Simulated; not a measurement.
`C[C](C)(C)[In]([F])[Cl]` + tert-butanol → `CC(C)(C)[O][In]([F])[Cl]` + `CC(C)C`  (ligand exchange at the In–C bond)

Calculated with an electronic-structure code (gas phase, PBE0-D4/def2-TZVP geometries, no zero-point term in ΔE). CCSD(T)/CBS is the MP2 limit (def2-TZVPP, def2-QZVPP) plus CCSD(T) − MP2 in def2-TZVPP, frozen cores. DFT in def2-TZVPP. B3LYP here is the variant with VWN-RPA as its local correlation; programs differ in this. HSE06 is defined as in plane-wave codes. def2 core potentials past Kr. For In outer-core shells are correlated without core-valence functions, which leaves a few kJ/mol of doubt a bond. Each species was taken in one conformer, which may not be the lowest.

| level | ΔE (kcal/mol) | difference from CCSD(T)/CBS |
| --- | --- | --- |
| LDA (SPW92) | -5.6 | 2.8 |
| PBE-D4 | -7.0 | 1.4 |
| BLYP-D4 | -8.6 | -0.2 |
| r2SCAN-D4 | -8.7 | -0.3 |
| B97M-V | -11.2 | -2.8 |
| PBE0-D4 | -7.2 | 1.2 |
| B3LYP-D4 | -8.5 | -0.1 |
| r2SCANh-D4 | -8.5 | -0.1 |
| r2SCAN0-D4 | -8.2 | 0.2 |
| HSE06-D4 | -7.1 | 1.3 |
| BHLYP-D4 | -9.4 | -1.0 |
| ωB97X-V | -9.6 | -1.2 |
| B2PLYP | -8.9 | -0.5 |
| PBE-QIDH | -8.1 | 0.3 |
| PBE | -6.8 | 1.6 |
| revPBE | -6.8 | 1.6 |
| BLYP | -8.1 | 0.3 |
| r2SCAN | -8.6 | -0.2 |
| PBE0 | -7.0 | 1.4 |
| B3LYP | -8.1 | 0.3 |
| r2SCANh | -8.3 | 0.1 |
| r2SCAN0 | -8.1 | 0.3 |
| HSE06 | -6.9 | 1.5 |
| CAM-B3LYP | -9.2 | -0.8 |
| LC-ωPBE | -9.6 | -1.2 |
| HF/def2-SVP | -11.6 | -3.2 |
| MP2/def2-SVP | -12.4 | -4.0 |
| CCSD/def2-SVP | -11.9 | -3.5 |
| CCSD(T)/def2-SVP | -11.9 | -3.5 |
| HF/def2-TZVPP | -12.0 | -3.6 |
| MP2/def2-TZVPP | -7.4 | 1.0 |
| SCS-MP2/def2-TZVPP | -8.6 | -0.2 |
| CCSD/def2-TZVPP | -8.7 | -0.3 |
| CCSD(T)/def2-TZVPP | -8.7 | -0.3 |
| HF/def2-QZVPP | -12.3 | -3.9 |
| MP2/def2-QZVPP | -7.4 | 1.0 |
| SCS-MP2/def2-QZVPP | -8.6 | -0.2 |
| HF/CBS(def2) | -12.4 | -4.0 |
| MP2/CBS(def2) | -7.1 | 1.3 |
| CCSD/CBS(def2) | -8.4 | 0.0 |
| CCSD(T)/CBS | -8.4 | 0 |

Largest T1 diagnostic among the species: 0.015.

From BLYP to BHLYP (50 % exact exchange), in def2-TZVPP and without D4, ΔE moves by −1.1 kcal/mol. In def2-TZVPP, CCSD(T) changes the Hartree–Fock value by +3.3 kcal/mol (the triples alone add +0.0 kcal/mol) and MP2 changes it by +4.5 kcal/mol.

CCSD(T)/CBS has its own doubt, a few kJ/mol and more with outer-core shells, so smaller differences from it don't rank the levels.

Wall-clock times of runs on species here (14 to 17 atoms): CCSD(T)/def2-SVP single point (4 runs), 2 to 12 s each on 2 to 4 threads, plus one NVIDIA H100 GPU for 2 of the runs; r2SCAN0-D4/def2-TZVPP single point (4 runs), 2.2 to 8 s each on 2 to 4 threads, plus one NVIDIA H100 GPU for 2 of the runs; r2SCAN-D4/def2-TZVPP single point (4 runs), 2.1 to 7.5 s each on 2 to 4 threads, plus one NVIDIA H100 GPU for 2 of the runs; PBE0-D4/def2-TZVP vibrational analysis (2 runs), 83 s to 2.5 min each on 2 to 4 threads, plus one NVIDIA H100 GPU for one of the runs. They ran on Arm Neoverse V1 or Intel Xeon 6975P-C (where recorded). Some hosts and some GPUs were shared, so the times are rough. The program was a development build.
